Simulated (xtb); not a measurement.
Here is a job for xtb.
```
$ xtb mol.xyz --gfn 2 --hess --json

# file mol.xyz
3

S     -0.00035523    -0.00209154     0.10204772
H     -0.03705710     0.97315096    -0.79691824
H      0.04274080    -0.93968637    -0.83584535
```

What does this run give for the harmonic frequencies (imaginary ones negative), total energy, zero-point energy, HOMO-LUMO gap?


harmonic frequencies (imaginary ones negative): 1158, 2476, 2480 cm⁻¹
total energy: -4.2563 Eh
zero-point energy: 8.7 kcal/mol
HOMO-LUMO gap: 5.21 eV
